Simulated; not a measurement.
Someone meant to run HF/6-31G* run with an electronic-structure code on C$_{4}$H$_{5}$ (SMILES [CH2]C#CC), doublet (typed; the unrestricted solution is spin-contaminated), geometry from GFN2-xTB.

Input for the program:
Input:
```yaml
crystal:
  periodic: [false, false, false]
  atoms:
    - {symbol: C, position_ang: [-0.01669866, -0.14473260, 2.05451619]}
    - {symbol: C, position_ang: [-0.00572650, -0.05021694, 0.70569704]}
    - {symbol: C, position_ang: [0.00420741, 0.03413279, -0.51310411]}
    - {symbol: C, position_ang: [0.01585773, 0.13725248, -1.95067878]}
    - {symbol: H, position_ang: [-0.94506085, -0.19981979, 2.59400011]}
    - {symbol: H, position_ang: [0.90273351, -0.16585290, 2.61141141]}
    - {symbol: H, position_ang: [-0.00059800, 1.18728795, -2.25276024]}
    - {symbol: H, position_ang: [0.91722312, -0.32377874, -2.35724285]}
    - {symbol: H, position_ang: [-0.86013765, -0.35645090, -2.37399048]}
basis:
  gaussian:
  orbitals: 6-31G*
hamiltonian:
  xc: hf
magnetization: {spin_polarized: true, initial_magnetization: 1}
```

It wrote (shortened):

```
Error: YAML parse error: error: line 14 column 11: `gaussian:` is empty; name the basis at `orbitals`, or remove the key
  --> <input>:14:11
   |
12 |     - {symbol: H, position_ang: [-0.86013765, -0.35645090, -2.37399048]}
13 | basis:
14 |   gaussian:
   |           ^ `gaussian:` is empty; name the basis at `orbitals`, or remove the key
15 |   orbitals: 6-31G*
16 | hamiltonian:
   |
```

Q: Find the mistake and give the fix.

A: The block under gaussian lost its indent. The program stops before any SCF cycle: `Error: YAML parse error: error: line 14 column 11: 'gaussian:' is empty; name the basis at 'orbitals', or remove the key`. Mend: indent orbitals under gaussian.
Input:
```diff
   gaussian:
-  orbitals: 6-31G*
+    orbitals: 6-31G*
 hamiltonian:
```
The mended run converges to -154.29379 Eh.
